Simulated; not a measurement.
Reactions of `[AlH2][Se][SiH3]`.

Isolated molecules relaxed with PBE0-D4/def2-TZVP; ΔE leaves out vibrations. CCSD(T)/CBS is the MP2 limit (def2-TZVPP, def2-QZVPP) plus CCSD(T) − MP2 in def2-TZVPP, frozen cores. This one scheme is used for every species. DFT in def2-TZVPP. def2 core potentials past Kr. For As, Ge, In, Se outer-core shells are correlated without core-valence functions, which leaves a few kJ/mol of doubt a bond. Scalar relativity is left out up to krypton. Each species was taken in one conformer, which may not be the lowest. Close contacts that the SMILES don't draw, and that count in the energies: Al···F 2.01 Å in `FC[Se][AlH2]`.

| reaction | PBE0-D4 (kJ/mol) |
| --- | --- |
| `[AlH2][Se][SiH3]` + `BCl` → `[SiH3][Se]BCl` + `[AlH3]` | 59 |
| `[AlH2][Se][SiH3]` + `[OH][Al]([OH])[SH]` → `[OH][Al]([SH])[O][SiH3]` + `[AlH2][SeH]` | -37 |
| `[AlH2][Se][SiH3]` + `[OH][In]([F])[F]` → `[F][In]([F])[O][SiH3]` + `[AlH2][SeH]` | -19 |
| `[AlH2][Se][SiH3]` + `O=C(O)O` → `O=C(O)O[SiH3]` + `[AlH2][SeH]` | -5 |
| `[AlH2][Se][SiH3]` + `[OH][GeH2][O][SiH3]` → `[SiH3][O][GeH2][O][SiH3]` + `[AlH2][SeH]` | -25 |
| `[AlH2][Se][SiH3]` + `CO[AsH2]` → `CO[AsH][SiH3]` + `[AlH2][SeH]` | 46 |
| `[AlH2][Se][SiH3]` + CH₄ → `C[Se][SiH3]` + `[AlH3]` | 194 |
| `[AlH2][Se][SiH3]` + `FC[SiH](F)S` → `FC[Se][AlH2]` + `F[SiH]([SiH3])S` | 94 |

Q: Give the CCSD(T)/CBS values in the same order. (An estimate is asked.)

A: Computed: 62, -45, -32, -16, -35, 49, 194, 94 kJ/mol.

Largest T1 diagnostic: 0.018, for `[OH][In]([F])[F]`.

Wall times of runs on species here (4 to 13 atoms): PBE0-D4/def2-TZVPP single point (20 runs), 0.25 to 8 s each; PBE0-D4/def2-TZVP vibrational analysis (16 runs), 1.7 s to 13 min each. They ran on 2 to 8 threads of various AMD EPYC, Arm Neoverse and Intel Xeon processors (where recorded). Some hosts were shared, and the program was a development build.
